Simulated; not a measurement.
Reactions of CH8AlNSSi (`CS[SiH2][AlH][NH2]`).

Isolated molecules relaxed with PBE0-D4/def2-TZVP; ΔE leaves out vibrations. CBS: MP2 limit from def2 TZ/QZ plus the TZ coupled-cluster correction, frozen cores. This one scheme is used for every species. Functionals use def2-TZVPP. For Ga, Se outer-core shells are correlated without core-valence functions, which leaves a few kJ/mol of doubt a bond. Scalar relativity is left out up to krypton. One conformer a species, not always the lowest.

| reaction | CCSD(T)/CBS(def2) (eV) |
| --- | --- |
| `CS[SiH2][AlH][NH2]` + H₂O → `CS[SiH2]O` + `[NH2][AlH2]` | ? |
| `CS[SiH2][AlH][NH2]` + HCl → `[NH2][AlH][Cl]` + `CS[SiH3]` | ? |
| `CS[SiH2][AlH][NH2]` + `BO[SiH2]S` → `BO[SiH2]SC` + `[NH2][AlH][SiH2]S` | -0.01 |
| `CS[SiH2][AlH][NH2]` + CH₃OH → `CO[SiH2]SC` + `[NH2][AlH2]` | -1.02 |
| `CS[SiH2][AlH][NH2]` + `OB(O)F` → `[NH2][AlH][SiH2]O` + `CSB(O)F` | 0.51 |
| `CS[SiH2][AlH][NH2]` + `S[SiH2][GaH2]` → `CS[SiH2][SiH2]S` + `[NH2][AlH][GaH2]` | -0.08 |
| `CS[SiH2][AlH][NH2]` + H₂Se → `CS[SiH2][SeH]` + `[NH2][AlH2]` | ? |
| `CS[SiH2][AlH][NH2]` + `OC(F)F` → `COC(F)F` + `[NH2][AlH][SiH2]S` | 0.41 |
| `CS[SiH2][AlH][NH2]` + H₂ → `[NH2][AlH][SiH3]` + CH₃SH | 0.36 |
| `CS[SiH2][AlH][NH2]` + `CO[SiH2]N` → `CS[SiH2][SiH2]N` + `C[O][AlH][NH2]` | -0.17 |

(1) Fill in the missing values. (Best estimate.)

Largest T1 diagnostic: 0.013, for `[NH2][AlH][GaH2]`.

Results:

(1) Computed: `CS[SiH2][AlH][NH2]` + H₂O → `CS[SiH2]O` + `[NH2][AlH2]`: -0.95 eV; `CS[SiH2][AlH][NH2]` + HCl → `[NH2][AlH][Cl]` + `CS[SiH3]`: -1.70 eV; `CS[SiH2][AlH][NH2]` + H₂Se → `CS[SiH2][SeH]` + `[NH2][AlH2]`: -0.66 eV.

Wall times of runs on species here (2 to 14 atoms): PBE0-D4/def2-TZVPP single point (28 runs), 0.05 to 12 s each on 2 to 4 threads, plus one NVIDIA H100 GPU for 2 of the runs; PBE0-D4/def2-TZVP vibrational analysis (22 runs), 0.15 s to 3 min each on 2 to 4 threads, plus one NVIDIA H100 GPU for 2 of the runs. They ran on various AMD EPYC, Arm Neoverse and Intel Xeon processors (where recorded). Some hosts and some GPUs were shared, so the times are rough. The program was a development build.
